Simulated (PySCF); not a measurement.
# Computed structure and properties of [Pm(OCH3)2]+

System: [Pm(OCH3)2]+ (singlet in the valence; each metal's 4f electrons, 4 of them, lie in its core potential, out of spins and levels); start: template (C2v). Method: PySCF 2.14.0, RKS PBE0, Pm lcecp-1-SVP with ECP50, O def2-SVP, C def2-SVP, H def2-SVP; non-relativistic Hamiltonian with scalar-relativistic core potentials where named; density fitting; no spin-orbit coupling.

Input of the relaxation:

```python
mol = gto.M(atom='''
Pm     0.00000     0.00000    -0.34614
O      1.92450     0.00000     0.51516
C      3.21150     0.00000     1.09106
H      3.96290     0.00000     0.30146
H      3.33320     0.89000     1.70846
H      3.33320    -0.89000     1.70846
O     -1.92450     0.00000     0.51516
C     -3.21150     0.00000     1.09106
H     -3.96290     0.00000     0.30146
H     -3.33320    -0.89000     1.70846
H     -3.33320     0.89000     1.70846''',
    basis={'Pm': 'lcecp-1-SVP', 'O': 'def2-SVP', 'C': 'def2-SVP', 'H': 'def2-SVP'},
    ecp={'Pm': 'lcecp-1-SVP'},
    charge=1, spin=0)
mf = dft.RKS(mol, xc='PBE0')
mf.grids.atom_grid = (50, 194)  # f atoms: unpruned, at least (60, 302)
mf = mf.density_fit()  # fitting sets: Pm AutoAux, O def2-universal-JKFIT, C def2-universal-JKFIT, H def2-universal-JKFIT
mf.conv_tol = 1e-08; mf.max_cycle = 55
mf.kernel(dm0)  # dm0: converged density of the start geometry
# quasi-Newton relaxation in Cartesian coordinates to a largest gradient under 0.00045 Eh/bohr, steps kept in the point group
```

Run from Python with OMP_NUM_THREADS=2; the lines above give its settings. Where DIIS fails, smearing, a level shift and second-order steps follow.
It took 96 s on 2 threads of Intel(R) Xeon(R) Platinum 8375C CPU @ 2.90GHz (Ice Lake), with other jobs on the host, from the converged density of the start.

Course of the relaxation:

```json
{"step": "0", "energy above end (eV)": "0.3526", "largest force component within the symmetry (eV/Å)": "1.483"}
{"step": "1", "energy above end (eV)": "0.2109", "largest force component within the symmetry (eV/Å)": "0.312"}
{"step": "2", "energy above end (eV)": "0.1720", "largest force component within the symmetry (eV/Å)": "0.335"}
{"step": "3", "energy above end (eV)": "0.1483", "largest force component within the symmetry (eV/Å)": "0.500"}
{"step": "4", "energy above end (eV)": "0.0926", "largest force component within the symmetry (eV/Å)": "0.410"}
{"step": "5", "energy above end (eV)": "0.0484", "largest force component within the symmetry (eV/Å)": "0.144"}
{"step": "6", "energy above end (eV)": "0.0364", "largest force component within the symmetry (eV/Å)": "0.326"}
{"step": "7", "energy above end (eV)": "0.0252", "largest force component within the symmetry (eV/Å)": "0.227"}
{"step": "8", "energy above end (eV)": "0.0149", "largest force component within the symmetry (eV/Å)": "0.220"}
{"step": "9", "energy above end (eV)": "0.0065", "largest force component within the symmetry (eV/Å)": "0.133"}
{"step": "10", "energy above end (eV)": "0.0023", "largest force component within the symmetry (eV/Å)": "0.165"}
{"step": "11", "energy above end (eV)": "0.0004", "largest force component within the symmetry (eV/Å)": "0.092"}
{"step": "12", "energy above end (eV)": "0.0000", "largest force component within the symmetry (eV/Å)": "0.032"}
{"step": "13", "energy above end (eV)": "0.0000", "largest force component within the symmetry (eV/Å)": "0.008"}
```

Relaxed geometry (C2v):

```xyz
11

Pm    0.0000    0.0000   -1.0280
O     1.6340    0.0000    0.1446
C     2.5934    0.0000    1.1708
H     3.6077    0.0000    0.7413
H     2.4796    0.8938    1.8044
H     2.4796   -0.8938    1.8044
O    -1.6340    0.0000    0.1446
C    -2.5934    0.0000    1.1708
H    -3.6077    0.0000    0.7413
H    -2.4796   -0.8938    1.8044
H    -2.4796    0.8938    1.8044
```

| contact | Å |
| --- | --- |
| Pm1–O2 (OCH3) | 2.011 |
| Pm1–O7 (OCH3) | 2.011 |

On the finer grid (75, 302):

| Item | Value |
| --- | --- |
| HOMO | -11.92 eV |
| LUMO | -6.43 eV |
| Dipole about the centre of mass | 3.35 D |
| Set of Mulliken populations of Pm1 outside the core potential | s 2.09, p 6.11, d 1.28, f 0.10 |
| D3(BJ) dispersion energy (not in the energies) | -0.158 eV |

```json
{"atom": "Pm1", "Mulliken (e)": "1.43", "Löwdin (e)": "1.16", "spin (e)": "0.00"}
{"atom": "O2", "Mulliken (e)": "-0.54", "Löwdin (e)": "-0.27", "spin (e)": "0.00"}
{"atom": "C3", "Mulliken (e)": "0.12", "Löwdin (e)": "0.08", "spin (e)": "0.00"}
{"atom": "H4", "Mulliken (e)": "0.07", "Löwdin (e)": "0.04", "spin (e)": "0.00"}
{"atom": "H5", "Mulliken (e)": "0.07", "Löwdin (e)": "0.04", "spin (e)": "0.00"}
{"atom": "H6", "Mulliken (e)": "0.07", "Löwdin (e)": "0.04", "spin (e)": "0.00"}
{"atom": "O7", "Mulliken (e)": "-0.54", "Löwdin (e)": "-0.27", "spin (e)": "0.00"}
{"atom": "C8", "Mulliken (e)": "0.12", "Löwdin (e)": "0.08", "spin (e)": "0.00"}
{"atom": "H9", "Mulliken (e)": "0.07", "Löwdin (e)": "0.04", "spin (e)": "0.00"}
{"atom": "H10", "Mulliken (e)": "0.07", "Löwdin (e)": "0.04", "spin (e)": "0.00"}
{"atom": "H11", "Mulliken (e)": "0.07", "Löwdin (e)": "0.04", "spin (e)": "0.00"}
```

The 4f levels lie in the core potential and are missing. Their spin isn't counted.

On the grid (50, 194), as all that follows. Harmonic modes: 2 unstable but soft, so probably a saddle point, though modes this soft are near the noise (counted below −25 cm⁻¹); lowest -32 cm⁻¹ (negative: unstable), highest 3151 cm⁻¹, zero-point energy 2.253 eV.

Taking off one OCH3 (charge -1, singlet; the rest: singlet) in vacuum, both parts rigid, costs 15.95 eV; the small basis without counterpoise inflates it. Most of it is the attraction of opposite charges; other ways to part are cheaper, and one spin state was tried for the rest.

Rigid scan of OCH3 along the line from its metal:

distance to O2 (Å), energy (eV) and a bar:
```
     1.71      1.766 ##########
     1.81      0.674 ####
     1.91      0.145 #
     2.01      0.000 
     2.11      0.110 #
     2.21      0.385 ##
     2.41      1.192 #######
     2.71      2.561 ##############
     3.11      4.135 #######################
     3.61      5.471 ##############################
```

One start shape was tried, so this needn't be the lowest isomer.

An lcecp potential fixes the number of 4f electrons, so in runs with it no electron can move into or out of that shell.
